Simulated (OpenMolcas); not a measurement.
Re5+ (d2) in a complex was computed by CASSCF with the d shell active (OpenMolcas, ANO-RCC-VTZP on the metal). Its lowest spin-free states, and all those of the highest spin:

```tsv
2S+1	Degeneracy	E (cm-1)
3	3	0.0
1	3	6731
1	2	7791
1	1	17184
3	3	71856
1	3	77843
3	3	78046
1	3	80880
3	1	144123
1	2	152638
1	1	161261
```

Task: Is the site octahedral, tetrahedral or cube-like, axial, or of lower symmetry?

Result: The states with 2S+1 = 3 have orbital degeneracies 3, 3, 3, 1. Threefold states need a cubic site. For d2 at this spin an octahedron puts the threefold T1 below the threefold T2 and a tetrahedron or cube puts the single A2 below the threefold T2, so the site is octahedral. The run had Re5+ with 6 ligands (cyanide (C-bound)) in octahedral coordination (Oh) at 1.96 Å. A charge of +0.167 e stands 2.8 Å behind each ligand. Ligand basis ANO-RCC-VDZP.

An orbital triplet at a regular site is open to Jahn-Teller coupling, which can distort the site and quench the lowest spin-orbit gaps and is left out. Without dynamic correlation the repulsion within the d shell is too large (B by tens of per cent), so at a given field states of lower spin stand too high. The least metal-like active orbital is 65 % on the metal (Löwdin) and no ligand orbital is active, so the numbers are rough. With metal d orbitals alone the field can be off either way by tens of per cent. Ligand-to-metal charge-transfer states are missing. With cyanide B can be far above the real value. With no ligand orbital active B as a rule stays too high, so bands that hang on it stand too high and its fall with covalency is understated. No π* orbital is active, which lowers the field, and the bond length is a model value, so 10Dq can be off either way by tens of per cent, and charge-transfer states below the high d-d states are missing. No measured value stands beside these numbers; the geometry was imposed, not optimised, and the real ion may take another.

The OpenMolcas run behind this (13 atoms in its input) took 2.5 min of wall time on one thread of Arm Neoverse V2. The command was `OMP_NUM_THREADS=1 MOLCAS_MEM=3686 MOLCAS_PROJECT=a pymolcas a.inp > a.log`. The host was shared, so the time is rough.
